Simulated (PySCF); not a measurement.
Pt(CS)(CO)3, C4O3PtS (singlet state).
Bonds: Pt1–C2, Pt1–C4, Pt1–C6, Pt1–C8, C2–S3, C4–O5, C6–O7, C8–O9.

Method: PySCF 2.14.0, PBE0-D3(BJ)/def2-SVP geometry optimisation, gas phase, def2 core potentials past Kr; density fitting, grid level 1; the optimiser is geomeTRIC in internal coordinates, started from a GFN2-xTB structure with every atom displaced at random (about 0.03 Å).

Step 2: E = -24345.4130 eV
```
atom  x, y, z in Å  |  force x, y, z in eV/Å
Pt1     0.0206   -0.0332   -0.0248    0.032   0.383   0.190
C2      0.0056   -0.0096    1.9107   -0.026  -0.125  -0.019
S3     -0.0166   -0.0158    3.4547    0.015   0.030  -0.051
C4      1.8826    0.0055   -0.7167   -0.754  -0.113   0.169
O5      2.9503   -0.0236   -1.0900    0.775   0.032  -0.228
C6     -0.8932    1.6091   -0.7127    0.051  -0.144  -0.041
O7     -1.4248    2.5505   -1.0637   -0.040   0.083  -0.005
C8     -0.9105   -1.6075   -0.7367   -0.111  -0.228   0.013
O9     -1.4813   -2.5447   -1.0465    0.059   0.083  -0.029
```

Step 3: E = -24345.4236 eV
```
atom  x, y, z in Å  |  force x, y, z in eV/Å
Pt1     0.0144   -0.0114   -0.0134    0.071   0.156   0.043
C2      0.0041   -0.0156    1.9151   -0.020  -0.034   0.040
S3     -0.0075   -0.0288    3.4589    0.009   0.007  -0.021
C4      1.8741   -0.0013   -0.7185    0.126  -0.073  -0.097
O5      2.9509   -0.0319   -1.0891   -0.141   0.040   0.076
C6     -0.8956    1.6135   -0.7214   -0.055   0.040  -0.059
O7     -1.4297    2.5537   -1.0781    0.053  -0.070   0.036
C8     -0.9096   -1.6047   -0.7278   -0.073  -0.091  -0.001
O9     -1.4685   -2.5430   -1.0513    0.032   0.026  -0.016
```

Question: Estimate the geometry and energy of step 4. (The exact step hangs on the optimiser's Hessian estimate; all steps are aligned on step 3, rigid shifts and turns removed.)

Answer: E = -24345.4251 eV, largest force 0.233 eV/Å
```
atom  x, y, z in Å  |  force x, y, z in eV/Å
Pt1     0.0133   -0.0036   -0.0085    0.049   0.055   0.033
C2      0.0042   -0.0171    1.9205   -0.010  -0.005  -0.009
S3     -0.0017   -0.0335    3.4641    0.004   0.001  -0.006
C4      1.8700   -0.0043   -0.7199    0.201  -0.048  -0.090
O5      2.9486   -0.0313   -1.0875   -0.213   0.032   0.088
C6     -0.8961    1.6134   -0.7262   -0.040   0.024  -0.023
O7     -1.4290    2.5528   -1.0861    0.033  -0.035   0.012
C8     -0.9116   -1.6038   -0.7254   -0.047  -0.037   0.008
O9     -1.4650   -2.5420   -1.0566    0.023   0.013  -0.013
```

The energy changes by -0.0016 eV. The first-order estimate −F·Δx gives -0.0023 eV and the mean of the old and new forces, exact on a quadratic surface, -0.0016 eV. The step makes an angle of 71° with the force vector and moves no atom by more than 0.009 Å.

The cost below is that of the whole optimisation. On one thread, Intel Xeon 6975P-C (x86_64), shared host with 192 logical CPUs at a one-minute load of 50, this took 88 s and 0.57 GiB of memory at its peak.
